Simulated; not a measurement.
Values are calculated unless marked as measured or tabulated.
Mc, configuration [Rn] 5f14 6d10 7s2 7p3 (a chosen configuration; the ground configuration is not known).

Level of theory: Dirac Kohn-Sham, BLYP, spin-unpolarised, spherical densities, finite nucleus; open shells fill j = l - 1/2 first; Fermi nuclear charge, rms radius 6.1 fm (estimated from 0.836 A^(1/3) + 0.57 fm) (a radial shooting solver on a logarithmic mesh with Libxc functionals).

Energy parts (eV):
total: -1387288.16
kinetic: 2045366.69
electron-nucleus: -3901728.90
Hartree: 489349.69
exchange-correlation: -20275.64

Orbitals (lengths in bohr, moments of r in powers of bohr):
orbital  occ.  eigenvalue (eV)       <r^4>
1s1/2       2        -205904.7   5.249e-08
2s1/2       2        -42400.63   6.153e-06
2p1/2       2        -41460.25   3.119e-06
2p3/2       4        -28809.28  0.00001038
3s1/2       2        -11434.06   0.0002238
3p1/2       2        -10943.44   0.0001777
3p3/2       4        -7870.406   0.0004215
3d3/2       4        -7072.461   0.0002518
3d5/2       6        -6566.513   0.0003113
4s1/2       2        -3311.580    0.004190
4p1/2       2        -3064.242    0.003982
4p3/2       4        -2180.963    0.008323
4d3/2       4        -1790.445    0.007797
4d5/2       6        -1652.278    0.009258
4f5/2       6        -1140.844    0.007404
4f7/2       8        -1099.832    0.008017
5s1/2       2        -883.5940     0.05948
5p1/2       2        -770.3614     0.06389
5p3/2       4        -512.3901      0.1316
5d3/2       4        -346.0112      0.1694
5d5/2       6        -310.2322      0.2025
6s1/2       2        -172.1968      0.9654
6p1/2       2        -129.5633       1.239
5f5/2       6        -112.2475      0.3890
5f7/2       8        -104.3094      0.4281
6p3/2       4         -72.0954       3.014
6d3/2       4         -22.3145       8.765
6d5/2       6         -17.4249       12.09
7s1/2       2         -16.5297       37.09
7p1/2       2          -7.2471       97.69
7p3/2       1          -2.5429       563.7

The highest occupied level is 7p3/2 at -2.543 eV. The electron density at the nucleus is 4.611e+07 e/bohr^3. The density falls to 0.001 e/bohr^3 at r = 4.71 bohr. Summed over all electrons, <r^2> = 92.65 bohr^2, which gives a Langevin (diamagnetic) susceptibility term of -73.4 x 10^-6 cm^3/mol.

Timing: the run behind this took 0.3 s of wall time on one thread (processor not recorded).
